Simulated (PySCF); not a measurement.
# How the electrostatic solvation energy scales with the dielectric constant

System: C$_{3}$H$_{8}$O$_{2}$Si (SMILES C=C[Si](C)(O)O), singlet, geometry from GFN2-xTB. Level: PySCF with HF/6-31G. Sums are taken with unrounded values, so a last digit can differ.

IEF-PCM at a fixed geometry gives E(solvent) - E(gas) = -12.18 kcal/mol in water (ε = 78.3553). Other solvents: methanol (ε = 32.613), toluene (ε = 2.3741).

Question: Estimate the other solvents by scaling with f(ε) = (ε - 1)/(2ε + 1) (Onsager, for a dipole).

Answer: f = 0.4905 for water; each estimate is -12.18 × f(ε)/0.4905.
| solvent | f(ε) | estimate (kcal/mol) | IEF-PCM run (kcal/mol) |
|---|---|---|---|
| methanol | 0.4774 | -11.86 | -11.81 |
| toluene | 0.2390 | -5.94 | -5.57 |
The scaling leaves out higher multipoles, the cavity's shape and the solute's polarisation. Cavity and dispersion terms are in neither column.
